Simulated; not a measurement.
Question: Name a neutral molecule of C, O and H with LUMO energy (PBE0/def2-TZVPP) between 0.30 and 0.60 eV and HOMO–LUMO gap (ωB97M-V/def2-TZVPP) between 12.55 and 12.85 eV (PBE0-D4/def2-TZVP geometry).

Answer: `COC(=O)C1CC1` (0.38 eV, 12.81 eV); `CCC(C)C(=O)O` (0.31 eV, 12.63 eV). Other molecules can fit too; these were computed, each in one conformer that needn't be the lowest.

Wall-clock time of a run on species here: PBE0-D4/def2-TZVP vibrational analysis, 4.7 min. It ran on one NVIDIA H100 GPU, with 2 threads of AMD EPYC 7R13. Shared host and GPU; development build.
